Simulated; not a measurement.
The gradient vanishes at this geometry of isotetrasilane (point group C3v).

```xyz
14

Si    -0.0089     2.1081    -0.7611
Si     0.0576     0.1819     0.5912
Si     1.9212    -1.1541     0.0570
Si    -1.9420    -1.0469     0.4044
H      1.2407     2.8949    -0.6112
H     -0.1538     1.7235    -2.1873
H     -1.1580     2.9701    -0.3875
H      0.1973     0.6199     2.0091
H      3.1794    -0.3838     0.2206
H      1.8312    -1.6134    -1.3515
H      1.9794    -2.3473     0.9378
H     -1.9087    -2.2372     1.2905
H     -3.1073    -0.2088     0.7823
H     -2.1280    -1.5071    -0.9943
```
Charge 0, spin multiplicity 1.

Minimum or saddle, according to B3LYP (VWN5)/def2-TZVP, unrestricted?

Minimum. Vibrational wavenumbers (cm⁻¹): 74, 87, 87, 95, 95, 114, 334, 427, 427, 440, 440, 464 (the lowest ones). No other multiplicity that converged ends lower. At this point <S²> = 0.00.
